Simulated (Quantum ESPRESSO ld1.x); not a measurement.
Q: All-electron atom: the californium ion Cf80+ in [Ar]. All-electron calculation, scalar-relativistic Kohn-Sham, revPBE, spin-unpolarised, spherical densities, point nucleus. Program: ld1.x of Quantum ESPRESSO 7.5. Some entries of the table are withheld. Estimate them.

| orbital | occ. | eigenvalue (eV) | <1/r> (bohr^-1) | r(max) (bohr) |
|---|---|---|---|---|
| 1s | 2 | -143143 | (1) | 0.007182 |
| 2s | 2 | -33153.8 | 33.00 | 0.04346 |
| 2p | 6 | -28200.6 | 26.40 | 0.03788 |
| 3s | 2 | -12995.0 | 12.80 | 0.1200 |
| 3p | 6 | -11585.9 | (2) | 0.1230 |

A: 
(1) 1s <1/r> (bohr^-1): 139.0
(2) 3p <1/r> (bohr^-1): 10.96

Run time: the calculation behind this took 0.74 s on one thread of Intel Xeon at 2.6 GHz. The host was shared with other jobs, which can slow a run.
